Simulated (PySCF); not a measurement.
Deprotonation enthalpy (ΔH): calculation against experiment

Energies: ωB97X-D3(BJ)/ma-def2-TZVP (PySCF, density fitting, integration grid level 2) on PBE0-D3(BJ)/ma-def2-SVP structures. ωB97X-D3(BJ) is ωB97X-V with D3(BJ) in place of VV10. Thermal corrections: PBE0-D3(BJ)/ma-def2-SVP frequencies, unscaled, ideal gas at 298.15 K and 1 bar, quasi-RRHO entropy.

```tsv
molecule	computed / kJ/mol	measured / kJ/mol	difference
pyrazole, c1cn[nH]c1 (C3H4N2)	1496	1479	17
ethanethiol, CCS (C2H6S)	1502	1487	14
bromochloromethane, ClCBr (CH2BrCl)	1578	1561	17
C#C (C2H2)	1585	1580	5
2-fluoropropene, C=C(C)F (C3H5F)	1613	1582	31
trimethylsilyl fluoride, C[Si](C)(C)F (C3H9FSi)	1629	1625	4
furan, c1ccoc1 (C4H4O)	1647	1630	17
CN(C)C=O (C3H7NO)	1667	1670	-3
ethanamine, CCN (C2H7N)	1683	1671	12
methoxyethene, C=COC (C3H6O)	1686	1720	-34
```

Measured values: NIST Chemistry WebBook, evaluated or the median of agreeing entries. Evaluated proton affinities, basicities and acidities carry uncertainties of about 8 kJ/mol, some more. Mean signed difference 8.0 kJ/mol, mean absolute 15.5 kJ/mol, over these rows.

2-fluoropropene, methoxyethene: the gap is larger than usual, and may come from another state, site, conformer or species, from the functional or basis, or from an outlying measurement.

Q: What do calculation and experiment give for allyl chloride, `C=CCCl` (C3H5Cl)?

A: Computed 1601 kJ/mol, measured 1580 kJ/mol.

Differences come from unrounded values, so a last digit can differ from that of the printed terms.

Run times: 11 timed runs behind this (inputs of 4 to 14 atoms) took 17 s to 14 min of wall time each (median 6.9 min), on one thread of various AMD EPYC, Arm Neoverse and Intel Xeon processors. The hosts were shared with other jobs, which can slow a run.
